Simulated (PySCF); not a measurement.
Field gradients from PBE0/pcSseg-1 densities (PySCF, non-relativistic) at GFN2-xTB geometries, isolated species, one conformer each; χzz is the principal value of largest magnitude, with Q(14N) = 0.02044 b, Q(17O) = −0.0256 b. GFN2-xTB bond lengths can be off by several hundredths of an ångström, more for odd bonds, and the gradients follow them. With so small a basis the couplings can be 20 % off.

(1) Rank these 14N sites by the size of the quadrupole coupling, smallest first.
A. N7 (amide nitrogen) in `[CH2:1]=[C:2]([C:3]#[C:4][C:5]#[N:6])[NH:7][CH:8]=[O:9]`
B. The nitrile nitrogen of `C[SiH](C)CCC#CC#N`
C. N7 (N-oxide nitrogen) in `[N:1]#[C:2][c:3]1[cH:4][cH:5][cH:6][n+:7]([O-:8])[cH:9]1`
D. The nitrogen bonded to 2 C and P of `CN1C=CN(C)P1P`

(2) These 17O couplings (χzz in MHz, η) are listed in rising order: (-15.00, 0.73); (-8.359, 0.19); (9.875, 0.18). Assign them to: the amide oxygen of `C=C(C#CC#N)NC=O`; O8 (oxygen bonded to S) in `[H]/[N:4]=[C:3](/[CH:2]=[CH2:1])[S:5](=[O:6])(=[O:7])[O-:8]`; the N-oxide oxygen of `N#Cc1ccc[n+]([O-])c1`.

## Answers

(1) C (0.807 MHz), A (4.319 MHz), B (4.599 MHz), D (5.335 MHz).

(2) -15.00 MHz, η 0.73: the N-oxide oxygen of `N#Cc1ccc[n+]([O-])c1`; -8.359 MHz, η 0.19: O8 (oxygen bonded to S) in `[H]/[N:4]=[C:3](/[CH:2]=[CH2:1])[S:5](=[O:6])(=[O:7])[O-:8]`; 9.875 MHz, η 0.18: the amide oxygen of `C=C(C#CC#N)NC=O`.

All sites together:

| nucleus | site | Vzz (au) | η | χzz (MHz) |
| --- | --- | --- | --- | --- |
| 14N | N7 (N-oxide nitrogen) in [N:1]#[C:2][c:3]1[cH:4][cH:5][cH:6][n+:7]([O-:8])[cH:9]1 | -0.168 | 0.79 | -0.807 |
| 14N | the nitrile nitrogen of C[SiH](C)CCC#CC#N | -0.958 | 0.00 | -4.599 |
| 14N | N7 (amide nitrogen) in [CH2:1]=[C:2]([C:3]#[C:4][C:5]#[N:6])[NH:7][CH:8]=[O:9] | -0.899 | 0.18 | -4.319 |
| 14N | the nitrogen bonded to 2 C and P of CN1C=CN(C)P1P | -1.111 | 0.10 | -5.335 |
| 17O | the amide oxygen of C=C(C#CC#N)NC=O | -1.642 | 0.18 | 9.875 |
| 17O | O8 (oxygen bonded to S) in [H]/[N:4]=[C:3](/[CH:2]=[CH2:1])[S:5](=[O:6])(=[O:7])[O-:8] | 1.390 | 0.19 | -8.359 |
| 17O | the N-oxide oxygen of N#Cc1ccc[n+]([O-])c1 | 2.493 | 0.73 | -15.00 |

Cost: 5 timed runs behind this (PBE0/pcSseg-1 NMR shielding; inputs of 12 to 20 atoms) needed 26 s to 1.7 min of wall time each (median 92 s), on one thread of various Arm Neoverse and Intel Xeon processors (where recorded). Some hosts were shared with other jobs.
